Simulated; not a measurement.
Reactions of BFH$_{5}$NOSSi, SMILES `BS[Si](N)(O)F`.

Program: an electronic-structure code. Geometries: PBE0-D4/def2-TZVP. ΔE: electronic, gas phase. CBS: MP2 limit from def2 TZ/QZ plus the TZ coupled-cluster correction, frozen cores. This one scheme is used for every species, atoms too. DFT in def2-TZVPP. No spin–orbit coupling; open shells (•) take unrestricted orbitals. Spin–orbit coupling would lower the free atoms: a little for B, F, O, S, Si. Each species was taken in one conformer, which may not be the lowest.

```
                                             reaction  PBE0-D4 (kcal/mol)  B2PLYP (kcal/mol)  ωB97X-V (kcal/mol)  CCSD/CBS(def2) (kcal/mol)
        `BS[Si](N)(O)F` + H₂O → `N[Si](O)(O)F` + `BS`               -13.5              -17.4               -15.9                      -16.1
        `BS[Si](N)(O)F` + NH₃ → `N[Si](N)(O)F` + `BS`                -3.6               -6.3                -5.4                       -5.9
        `BS[Si](N)(O)F` + H–F → `N[Si](O)(F)F` + `BS`               -22.6              -27.4               -25.6                      -26.1
    `BS[Si](N)(O)F` + `C=N` → `C=N[Si](N)(O)F` + `BS`                 1.5               -0.9                 0.1                       -0.1
`BS[Si](N)(O)F` → B• + F• + 5 H• + N• + O• + S• + Si•               998.4              991.6              1007.6                      988.7
           `BS[Si](N)(O)F` + H₂ → `N[SiH](O)F` + `BS`                 9.0                5.9                 7.5                        6.7
       `BS[Si](N)(O)F` + HCl → `N[Si](O)(F)Cl` + `BS`               -11.7              -13.4               -12.8                      -12.9
```

(1) Give the CCSD(T)/CBS values in the same order. (Best estimate.)

Largest T1 diagnostic: 0.015, for `BS`.

Answers

(1) Computed: -15.0, -4.9, -24.6, 0.6, 1004.9, 8.3, -12.2 kcal/mol.

Wall-clock times of runs on species here (2 to 11 atoms): PBE0-D4/def2-TZVPP single point (14 runs), 0.05 to 4.4 s each; wB97X-V/def2-TZVPP single point (14 runs), 0.15 to 11 s each; PBE0-D4/def2-TZVP vibrational analysis (13 runs), 0.15 s to 3.4 min each; PBE0-D4/def2-TZVP relaxation (14 runs), 0.15 s to 2.3 min each. They ran on 2 to 4 threads of various AMD EPYC, Arm Neoverse and Intel Xeon processors (where recorded). Some hosts were shared with other jobs. The program was a development build.
